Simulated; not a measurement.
Reactions of AlH4OP, SMILES `[AlH2][O]P`.

Isolated molecules relaxed with PBE0-D4/def2-TZVP; ΔE leaves out vibrations. CCSD(T)/CBS adds triple-zeta CCSD(T) − MP2 to the extrapolated MP2 energy (def2 sets, frozen cores). This one scheme is used for every species. DFT in def2-TZVPP. def2 core potentials past Kr. For Sb outer-core shells are correlated without core-valence functions, which leaves a few kJ/mol of doubt a bond. One conformer a species, not always the lowest.

```json
{"reaction": "`[AlH2][O]P` + `PBS` → `PBSP` + `[OH][AlH2]`", "PBE-D4 (kJ/mol)": "-24", "B2PLYP (kJ/mol)": "-9", "PBE0-D4 (kJ/mol)": "-20", "r2SCAN-D4 (kJ/mol)": "-16", "CCSD(T)/CBS(def2) (kJ/mol)": "-15"}
{"reaction": "`[AlH2][O]P` + `OB(F)F` → `FB(F)OP` + `[OH][AlH2]`", "PBE-D4 (kJ/mol)": "17", "B2PLYP (kJ/mol)": "18", "PBE0-D4 (kJ/mol)": "20", "r2SCAN-D4 (kJ/mol)": "18", "CCSD(T)/CBS(def2) (kJ/mol)": "18"}
{"reaction": "`[AlH2][O]P` + `C[BH][SbH2]` → `C[BH][AlH2]` + `P[O][SbH2]`", "PBE-D4 (kJ/mol)": "184", "B2PLYP (kJ/mol)": "200", "PBE0-D4 (kJ/mol)": "194", "r2SCAN-D4 (kJ/mol)": "198", "CCSD(T)/CBS(def2) (kJ/mol)": "198"}
{"reaction": "`[AlH2][O]P` + `N=C=O` → `O=C=NP` + `[OH][AlH2]`", "PBE-D4 (kJ/mol)": "-3", "B2PLYP (kJ/mol)": "0", "PBE0-D4 (kJ/mol)": "-2", "r2SCAN-D4 (kJ/mol)": "1", "CCSD(T)/CBS(def2) (kJ/mol)": "1"}
{"reaction": "`[AlH2][O]P` + `N[SiH3]` → `N[SiH2]P` + `[OH][AlH2]`", "PBE-D4 (kJ/mol)": "-44", "B2PLYP (kJ/mol)": "-24", "PBE0-D4 (kJ/mol)": "-40", "r2SCAN-D4 (kJ/mol)": "-36", "CCSD(T)/CBS(def2) (kJ/mol)": "-32"}
{"reaction": "`[AlH2][O]P` + `N=C(F)F` → `FC(F)=NP` + `[OH][AlH2]`", "PBE-D4 (kJ/mol)": "7", "B2PLYP (kJ/mol)": "15", "PBE0-D4 (kJ/mol)": "12", "r2SCAN-D4 (kJ/mol)": "12", "CCSD(T)/CBS(def2) (kJ/mol)": "15"}
{"reaction": "`[AlH2][O]P` + `BOC[SiH2]C` → `BO[CH2][AlH2]` + `C[SiH2]OP`", "PBE-D4 (kJ/mol)": "59", "B2PLYP (kJ/mol)": "60", "PBE0-D4 (kJ/mol)": "59", "r2SCAN-D4 (kJ/mol)": "60", "CCSD(T)/CBS(def2) (kJ/mol)": "59"}
{"reaction": "`[AlH2][O]P` + `CC[SiH2]O` → `CC[SiH](O)P` + `[OH][AlH2]`", "PBE-D4 (kJ/mol)": "-46", "B2PLYP (kJ/mol)": "-24", "PBE0-D4 (kJ/mol)": "-42", "r2SCAN-D4 (kJ/mol)": "-38", "CCSD(T)/CBS(def2) (kJ/mol)": "-34"}
```

Largest T1 diagnostic: 0.018, for `N=C=O`.

Wall times of runs on species here (4 to 14 atoms): PBE-D4/def2-TZVPP single point (20 runs), 0.65 to 6 s each; PBE0-D4/def2-TZVPP single point (20 runs), 0.6 to 4.9 s each; r2SCAN-D4/def2-TZVPP single point (20 runs), 1.2 to 8.5 s each; PBE0-D4/def2-TZVP relaxation (20 runs), 2.9 to 57 s each; CCSD(T)/def2-TZVPP single point (20 runs), 2.9 s to 13 min each; PBE0-D4/def2-TZVP vibrational analysis (18 runs), 15 s to 3.7 min each. They ran on 2 to 4 threads of various AMD EPYC, Arm Neoverse and Intel Xeon processors (where recorded). Some hosts were shared, so the times are rough. The program was a development build.
